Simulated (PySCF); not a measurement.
C₂H₂Cl₂, charge +1, doublet, at a GFN2-xTB geometry (a state made from the parent by changing its charge; the spin is typed, not shown lowest); BHANDHLYP/6-31G in PySCF.

This input is right and runs as meant.

Here is a job for PySCF.
```python
from pyscf import gto, scf, dft

mol = gto.Mole()
mol.atom = '''
    Cl    2.07813873    0.33716838    0.03168933
    C     0.57998433   -0.37188151   -0.00117140
    C    -0.57998433    0.37188151    0.00117140
    Cl   -2.07813873   -0.33716838   -0.03168933
    H     0.54589369   -1.45957907   -0.02495068
    H    -0.54589369    1.45957907    0.02495068
'''
mol.basis = '6-31g'
mol.charge = 1
mol.spin = 1
mol.verbose = 3
mol.build()

mf = dft.UKS(mol)
mf.xc = 'bhandhlyp'
mf.kernel()
```

It converges to -997.26867 Eh.

Edit:
```diff
 mf = dft.UKS(mol)
-mf.xc = 'bhandhlyp'
+mf.xc = '0.5*HF + 0.5*B88 + LYP'
 mf.kernel()
```

### Question
Predict the outcome of the edited job.

### Answer
The text has no comma between exchange and correlation. The run stops with an error: `KeyError: "LibXCFunctional: name 'LYP' not found."`.

Edit:
```diff
 mf = dft.UKS(mol)
-mf.xc = 'bhandhlyp'
+mf = mf.define_xc_('0.5*HF + 0.5*B88, LYP', xctype='GGA')
 mf.kernel()
```

### Question
Predict the outcome of the edited job.

### Answer
The hybrid was given through define_xc_ with an HF term. The run ends without an error, but the exact-exchange term is dropped: -964.57693 Eh against -997.26867 Eh for the correct input.
